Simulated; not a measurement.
Final energies of CuF in kcal/mol relative to the state "singlet", each level at its own relaxed geometry (unnamed code in def2-TZVP; open shells unrestricted; singlets unrestricted at PBE, unrestricted at r2SCAN, unrestricted at B3LYP (VWN5), unrestricted at PBE0). Multiplicity 5 is not shown (unconverged, doubtful, dissociated or too high). These are local relaxations, not a global search.

The multiplicity alone is fixed; the levels may sit in different spatial states of the open shells.

The structure taken as zero, at PBE0/def2-TZVP:

```xyz
2

Cu    -0.4817    -0.3782    -0.6352
F      0.4817     0.3782     0.6352
```
Charge 0, spin multiplicity 1.

| state | ends at PBE0 as | PBE | r2SCAN | B3LYP (VWN5) | PBE0 |
|---|---|---|---|---|---|
| singlet | bonds of the start (C∞v) | 0.0 | 0.0 | 0.0 | 0.0 |
| triplet | bonds of the start (C∞v) | 45.7 | 37.5 | 42.7 | 40.3 |
